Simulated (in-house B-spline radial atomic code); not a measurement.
Binding energies in Pt2+

NIST's tabulated ground configuration is [Xe] 4f14 5d8; each binding energy is the energy of the ion with one electron taken from that subshell, relaxed, less that of the parent. All numbers are computed (Dirac-Kohn-Sham PBE, spherical fractional occupations; Fermi nucleus of rms radius 5.427 fm) with an all-electron radial atomic-structure program (B-spline basis), not measured. Energies include first-order Breit, QED and recoil terms.

```tsv
subshell	X-ray name	binding energy (eV)	-ε (eV)	relaxation (eV)
1s	K	78522	78293.3	-599.1
2s	L1	13819.6	13761.6	-109.8
2p1/2	L2	13286.7	13194.3	-142.3
2p3/2	L3	11553.9	11465.4	-119.8
3s	M1	3269.7	3248.3	-32.0
3p1/2	M2	3017.5	2992.8	-34.6
3p3/2	M3	2637.9	2612.7	-31.0
3d3/2	M4	2219.6	2185.8	-37.5
3d5/2	M5	2137.7	2103.9	-36.2
4s	N1	726.9	714.4	-14.8
4p1/2	N2	618.6	605.8	-14.8
4p3/2	N3	528.3	515.3	-14.0
4d3/2	N4	350.5	337.2	-13.8
4d5/2	N5	333.7	320.3	-13.5
5s	O1	130.5	122.4	-8.4
4f5/2	N6	105.9	92.8	-12.9
4f7/2	N7	102.5	89.4	-12.8
5p1/2	O2	95.51	87.74	-8.06
5p3/2	O3	80.27	72.73	-7.65
5d	O4,5	32.22	25.88	-6.33
```

Relaxation = -ε minus the binding energy without Breit, QED and recoil terms. With a density functional, K lines can miss by some tenths of a per cent, more in light atoms. For a density functional the relaxation so defined is negative, because -ε of a Kohn-Sham level is smaller than the binding energy.

Emission lines follow as differences of binding energies, with λ = 12398.42 eV·Å / E:

```
 line          holes  energy (eV)  wavelength (Å)
 K-L3     1s → 2p3/2      66968.1         0.18514
 K-L2     1s → 2p1/2      65235.3         0.19006
 K-M3     1s → 3p3/2      75884.1         0.16339
L3-M5  2p3/2 → 3d5/2       9416.2          1.3167
L2-M4  2p1/2 → 3d3/2      11067.1          1.1203
L1-M3     2s → 3p3/2      11181.7          1.1088
L3-M1     2p3/2 → 3s       8284.2          1.4966
L2-N4  2p1/2 → 4d3/2      12936.2         0.95843
M5-N7  3d5/2 → 4f7/2       2035.2           6.092
M4-N6  3d3/2 → 4f5/2       2113.7          5.8657
```

What screening constant σ does Moseley's law, E = (3/4)·13.6057 eV·(Z - σ)², need for K-L3?

σ = -3.01.

Moseley's non-relativistic formula needs a falling, then negative, screening constant for heavy elements, because relativity binds the 1s electron more strongly than the formula allows.

What does it cost to remove both a 4p3/2 and a 4d3/2 electron?

907.9 eV, which is 29.13 eV more than the two single binding energies together.

What does it cost to remove both a 2s and a 5d electron?

13867 eV, which is 15.59 eV more than the two single binding energies together.

What does it cost to remove both a 2p1/2 and a 4s electron?

14053 eV, which is 39.43 eV more than the two single binding energies together.

Cost: 32 timed runs behind this needed 1 to 1.5 s of wall time each (median 1.1 s), on one thread (processor not recorded).
